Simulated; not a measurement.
A geometry optimisation was started from the structure below. [H9Si4]+ (intended: bonds 9 H–Si, 3 Si–Si), torsions set: Si1-Si2-Si3-H8 = 180 deg, Si1-Si2-Si4-H11 = -60 deg.

```xyz
13

Si    -0.6512     2.2642    -0.0301
Si    -0.0251    -0.0396     0.0054
Si     2.2856    -0.5121     0.3710
Si    -1.6521    -1.7520    -0.3298
H      0.0077     2.8557    -1.1937
H     -0.1635     2.8540     1.2191
H     -2.1055     2.3951    -0.1315
H      2.4384    -1.9701     0.3535
H      2.7088     0.0396     1.6583
H      3.0108     0.1134    -0.7363
H     -2.6799    -1.6588     0.7105
H     -0.9281    -3.0178    -0.2382
H     -2.2457    -1.5719    -1.6585
```
Charge +1, spin multiplicity 1.

Where does a relaxation with B3LYP (VWN5)/def2-TZVP, restricted take it?

After 57 energy evaluations the energy has fallen by 2.15 kcal/mol and the intended bonds are there. The end point (Cs): minimum. The set torsions now read 155, -92°.

Final geometry:
```xyz
13

Si    -0.6958     2.2765    -0.0146
Si    -0.0044     0.0041     0.0504
Si     2.2364    -0.5709     0.5926
Si    -1.5449    -1.7037    -0.5411
H     -0.3754     2.6142    -1.4231
H      0.1139     3.0443     0.9491
H     -2.1463     2.3135     0.2524
H      2.2334    -1.9425     1.1357
H      2.7700     0.4434     1.5202
H      2.8634    -0.4992    -0.7499
H     -2.1180    -2.0109     0.7923
H     -0.7884    -2.8388    -1.1018
H     -2.5438    -1.1304    -1.4624
```

Bonds are judged by distance (1.2 times the sum of covalent radii, 1.32 for bridging hydrogen, 1.5 where pieces are held stiffly; atoms across a flat four-ring of two O, N, S or halogen bridges, and doubly bridged s-block atoms, are not joined).
